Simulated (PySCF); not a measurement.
H4Ge, triplet, at the geometry of the source list (a higher spin typed on purpose: for a closed-shell molecule this is an excited state); HF/6-31G*, IEF-PCM(dimethylsulfoxide) (PySCF).

The PySCF input:
```python
from pyscf import gto, scf, solvent

mol = gto.M(
    atom='''
Ge   -0.00010000    0.00050000    0.00380000
H    -0.61730000   -0.84450000   -1.04740000
H     0.54370000   -0.86430000    1.07870000
H    -1.02370000    0.91470000    0.56500000
H     1.09740000    0.79370000   -0.60010000
''',
    basis='6-31g*',
    spin=2,
    verbose=3,
)

mf = scf.UHF(mol)
mf = mf.PCM()
mf.with_solvent.method = 'IEF-PCM'
mf.with_solvent.eps = 46.826
mf.with_solvent.vdw_scale = 1.4
mf.kernel()
```

It wrote (shortened):

```
WARN: PCM is an experimental feature. It is still in testing.
Features and APIs may be changed in the future.

converged SCF energy = -2077.02885280313  <S^2> = 2.0736437  2S+1 = 3.0487005
```
